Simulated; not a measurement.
A set of 12 reactions (germylene extrusion), with CCSD(T)/CBS values in kJ/mol:

| reaction | ΔE |
| --- | --- |
| `N[CH2][GeH2][OH]` → CH₃NH₂ + `[OH][GeH]` | 85.0 |
| `[CH3][Ge]([OH])([F])[F]` → F₂ + `[CH3][Ge][OH]` | 810.2 |
| `[CH3][Ge]([CH3])([F])[F]` → `CF` + `[CH3][Ge][F]` | 286.6 |
| `[CH3][GeH2][CH]=O` → `CC=O` + `[GeH2]` | 146.0 |
| `[CH3][GeH]([F])[SiH2]F` → `C[SiH2]F` + `[F][GeH]` | 105.1 |
| `[CH3][Ge]([OH])([F])[F]` → `[F][Ge][F]` + CH₃OH | 193.7 |
| `[CH3][Ge]([OH])([F])[F]` → `[CH3][Ge][F]` + `OF` | 662.5 |
| `[CH3][GeH]([F])[SiH2]F` → `[CH3][GeH]` + `F[SiH2]F` | 73.8 |
| `[CH3][GeH]([F])[SiH2]F` → `[CH3][Ge][F]` + `F[SiH3]` | 103.9 |
| `O=[CH][GeH2][Cl]` → `C=O` + `[Cl][GeH]` | 90.5 |
| `[GaH2][CH2][GeH3]` → `[CH3][GaH2]` + `[GeH2]` | 168.1 |
| `[CH3][Ge]([OH])([F])[F]` → `CF` + `[OH][Ge][F]` | 212.6 |

Isolated molecules relaxed with PBE0-D4/def2-TZVP; ΔE leaves out vibrations. CCSD(T)/CBS is the MP2 limit (def2-TZVPP, def2-QZVPP) plus CCSD(T) − MP2 in def2-TZVPP, frozen cores. This one scheme is used for every species. DFT in def2-TZVPP. B3LYP here is the variant with VWN-RPA as its local correlation; programs differ in this. For Ga, Ge outer-core shells are correlated without core-valence functions, which leaves a few kJ/mol of doubt a bond. Scalar relativity is left out up to krypton. One conformer a species, not always the lowest.

Task: Give the mean, mean absolute and largest difference (level minus CCSD(T)/CBS, kJ/mol) for: r2SCAN-D4, ωB97X-V, ωB97M-V, PBE, r2SCAN, PBE0, B3LYP, MP2/def2-TZVPP, CCSD(T)/def2-TZVPP, MP2/def2-QZVPP, SCS-MP2/def2-QZVPP, HF/CBS(def2), MP2/CBS(def2), CCSD/CBS(def2). (Estimate.)

Result: the program gave:
| level | mean | mean absolute | largest |
| --- | --- | --- | --- |
| r2SCAN-D4 | 7.6 | 9.0 | 20.7 |
| ωB97X-V | 3.2 | 4.9 | 17.5 |
| ωB97M-V | -11.6 | 11.6 | -19.5 |
| PBE | -23.8 | 25.5 | -65.1 |
| r2SCAN | 5.6 | 7.4 | 18.4 |
| PBE0 | -4.6 | 9.3 | -20.3 |
| B3LYP | -34.4 | 34.4 | -47.5 |
| MP2/def2-TZVPP | 25.4 | 25.4 | 46.0 |
| CCSD(T)/def2-TZVPP | 7.8 | 7.8 | 14.7 |
| MP2/def2-QZVPP | 20.7 | 20.7 | 45.0 |
| SCS-MP2/def2-QZVPP | 6.9 | 7.2 | 23.6 |
| HF/CBS(def2) | -10.4 | 25.9 | 60.1 |
| MP2/CBS(def2) | 17.7 | 17.7 | 42.8 |
| CCSD/CBS(def2) | -1.6 | 4.1 | 9.9 |

The largest T1 diagnostic in the set is 0.016, for `[OH][GeH]` (customary mark 0.02).

CCSD(T)/CBS is a level of theory with its own doubt, and the functionals carry their triple-zeta basis error, so these figures describe this set and don't rank the functionals.

Wall times of runs on species here (2 to 11 atoms): PBE0-D4/def2-TZVPP single point (27 runs), 0.25 to 5.5 s each on 2 to 4 threads; B97M-V/def2-TZVPP single point (25 runs), 0.55 to 12 s each on 2 to 4 threads; wB97M-V/def2-TZVPP single point (27 runs), 0.65 to 18 s each on 2 to 4 threads; CCSD(T)/def2-TZVPP single point (27 runs), 0.75 s to 3.6 min each on 2 to 4 threads, plus one NVIDIA H100 GPU for 3 of the runs; CCSD(T)/def2-QZVPP single point (14 runs), 2 to 87 s each on 2 to 4 threads, plus one NVIDIA H100 GPU for 3 of the runs; PBE0-D4/def2-TZVP vibrational analysis (25 runs), 1.4 s to 2.6 min each on 2 to 4 threads. They ran on various AMD EPYC, Arm Neoverse and Intel Xeon processors (where recorded). Some hosts and some GPUs were shared, and the program was a development build.
